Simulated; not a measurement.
# Molecular dynamics, step by step

CH₅ClOSi, singlet, HF/def2-SVP. Settings (timestep in fs, temperature in K; T counts 21 degrees of freedom):

```yaml
hamiltonian: {xc: hf}
md: {n_steps: 40, timestep: 0.25, temperature: 200, ensemble: nve, seed: 585, initial_velocities: maxwell_boltzmann}
```

Start, the saddle point found with PBE0-D4 in triple zeta (not stationary at another level):

```xyz
9
angstrom
Si -0.9140 1.2992 0.2627
O 0.1125 0.1561 -0.7316
C 0.8795 -0.8968 -0.1491
H 0.4459 1.3652 -0.6591
H -0.8586 0.6282 1.6045
Cl -2.8714 0.9534 -0.3207
H 1.4192 -1.4162 -0.9413
H 1.5920 -0.5049 0.5812
H 0.1951 -1.5842 0.3533
```

| step | time (fs) | potential energy less the start (meV) | kinetic energy (meV) | T (K) |
| --- | --- | --- | --- | --- |
| 0 | 0.00 | 0.0 | 181.0 | 200 |
| 2 | 0.50 | 6.3 | 174.7 | 193 |
| 4 | 1.00 | 16.4 | 164.6 | 182 |
| 6 | 1.50 | 27.0 | 154.2 | 170 |
| 8 | 2.00 | 33.7 | 147.5 | 163 |
| 10 | 2.50 | 32.4 | 148.9 | 165 |
| 12 | 3.00 | 19.0 | 162.3 | 179 |
| 14 | 3.50 | -9.8 | 191.2 | 211 |
| 16 | 4.00 | -57.1 | 238.5 | 264 |
| 18 | 4.50 | -125.5 | 306.9 | 339 |
| 20 | 5.00 | -216.6 | 397.9 | 440 |
| 22 | 5.50 | -328.7 | 509.8 | 563 |
| 24 | 6.00 | -452.9 | 633.7 | 700 |
| 26 | 6.50 | -569.1 | 749.3 | 828 |
| 28 | 7.00 | -649.5 | 829.2 | 916 |
| 30 | 7.50 | -681.5 | 861.7 | 952 |
| 32 | 8.00 | -704.1 | 885.8 | 979 |
| 34 | 8.50 | -798.6 | 980.9 | 1084 |
| 36 | 9.00 | -995.6 | 1176.4 | 1300 |
| 38 | 9.50 | -1213.2 | 1392.0 | 1538 |
| 40 | 10.00 | -1339.2 | 1517.4 | 1677 |

Step 12, positions (Å) and forces (eV/Å):

```csv
atom,x,y,z,Fx,Fy,Fz
Si1,-0.918,1.300,0.266,-0.199,0.406,0.687
O2,0.114,0.155,-0.731,0.870,0.721,0.159
C3,0.901,-0.913,-0.153,-0.276,1.192,0.395
H4,0.436,1.325,-0.696,0.097,-1.623,-0.354
H5,-0.813,0.611,1.596,-0.129,0.035,-0.179
Cl6,-2.877,0.958,-0.322,-0.342,-0.138,-0.051
H7,1.448,-1.403,-0.979,-0.322,0.085,0.787
H8,1.574,-0.464,0.618,-0.210,-0.601,-0.848
H9,0.185,-1.552,0.394,0.510,-0.077,-0.596
```

Step 16, positions (Å) and forces (eV/Å):

```tsv
atom	x	y	z	Fx	Fy	Fz
Si1	-0.919	1.301	0.267	-0.485	0.807	0.895
O2	0.115	0.156	-0.730	0.909	0.961	0.001
C3	0.908	-0.917	-0.153	-0.454	1.490	0.457
H4	0.433	1.285	-0.714	0.366	-2.092	-0.525
H5	-0.800	0.607	1.589	-0.167	-0.095	-0.108
Cl6	-2.880	0.959	-0.323	-0.388	-0.233	-0.040
H7	1.451	-1.397	-0.978	-0.209	-0.057	0.636
H8	1.564	-0.460	0.616	0.018	-0.550	-0.719
H9	0.190	-1.542	0.397	0.409	-0.229	-0.597
```

Step 32, positions (Å) and forces (eV/Å):

```
atom       x       y       z      Fx      Fy      Fz
 Si1  -0.927   1.307   0.277  -0.811   2.547   1.466
  O2   0.125   0.160  -0.729  -2.150  -5.892   0.733
  C3   0.930  -0.920  -0.154  -1.155   1.519  -0.352
  H4   0.509   0.944  -0.859   4.037   3.965  -1.910
  H5  -0.766   0.565   1.559  -0.301  -0.633   0.054
 Cl6  -2.890   0.964  -0.325  -0.616  -0.655  -0.082
  H7   1.464  -1.393  -0.945   0.324  -0.485  -0.443
  H8   1.556  -0.476   0.575   1.015   0.290   0.627
  H9   0.229  -1.538   0.366  -0.343  -0.656  -0.094
```

Last step (40):

```
9
angstrom
Si -0.9325 1.3150 0.2843
O 0.1266 0.1515 -0.7267
C 0.9361 -0.9141 -0.1547
H 0.7051 0.8511 -1.0166
H -0.7651 0.5120 1.5462
Cl -2.8956 0.9656 -0.3257
H 1.4839 -1.4153 -0.9435
H 1.6006 -0.4770 0.5748
H 0.2365 -1.5700 0.3386
```

The run took about 14 s on 4 CPU threads of an Arm Neoverse V2 (shared host).
